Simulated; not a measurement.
One change: `C[O][GeH]([OH])[F]` becomes `C[O][GeH]([OH])[Cl]`.

PBE0-D4/def2-TZVP geometries, multiplicity 1. Each molecule was computed in one conformer, which needn't be the lowest.

Scalar relativity is left out up to krypton.

```json
{"property": "HOMO energy (ωB97M-V/def2-TZVPP) / eV", "`C[O][GeH]([OH])[F]`": "-10.94"}
{"property": "size of the dipole moment (B3LYP/def2-TZVPP) / D", "`C[O][GeH]([OH])[F]`": "0.72"}
{"property": "LUMO energy (B3LYP/def2-TZVPP) / eV", "`C[O][GeH]([OH])[F]`": "-0.16"}
{"property": "LUMO energy (PBE0/def2-TZVPP) / eV", "`C[O][GeH]([OH])[F]`": "0.23"}
{"property": "LUMO energy (ωB97M-V/def2-TZVPP) / eV", "`C[O][GeH]([OH])[F]`": "1.96"}
{"property": "HOMO energy (B3LYP/def2-TZVPP) / eV", "`C[O][GeH]([OH])[F]`": "-8.26"}
```

Problem. What does the change do to each property? (An estimate is asked.)

Solution. Computed: 
| property | `C[O][GeH]([OH])[Cl]` | shift |
| --- | --- | --- |
| HOMO energy (ωB97M-V/def2-TZVPP) / eV | -10.83 | 0.11 |
| size of the dipole moment (B3LYP/def2-TZVPP) / D | 1.44 | 0.72 |
| LUMO energy (B3LYP/def2-TZVPP) / eV | -0.38 | -0.22 |
| LUMO energy (PBE0/def2-TZVPP) / eV | -0.02 | -0.25 |
| LUMO energy (ωB97M-V/def2-TZVPP) / eV | 1.89 | -0.07 |
| HOMO energy (B3LYP/def2-TZVPP) / eV | -8.19 | 0.07 |

With PBE0 the HOMO rises by 0.08 eV and the LUMO falls by 0.25 eV, so the gap narrows by about 0.33 eV. PBE moves the HOMO by 0.06 eV and ωB97M-V by 0.11 eV. Dipoles are sizes alone; their direction can turn.

B3LYP here is the variant with VWN-RPA as its local correlation; programs differ in this.

Positive LUMOs are unbound, so they and the gaps depend on the basis.

Wall times of runs on species here (10 atoms): PBE0-D4/def2-TZVPP single point (2 runs), 4 s each on 2 to 4 threads; B97M-V/def2-TZVPP single point, 7 s on 4 threads; PBE0-D4/def2-TZVP relaxation (2 runs), 46 to 48 s each on 2 to 4 threads, plus one NVIDIA H100 GPU for one of the runs; PBE0-D4/def2-TZVP vibrational analysis, 3.1 min on 4 threads. They ran on AMD EPYC 7R13 or Intel Xeon Platinum 8259CL. The hosts and some GPUs were shared, so the times are rough. The program was a development build.
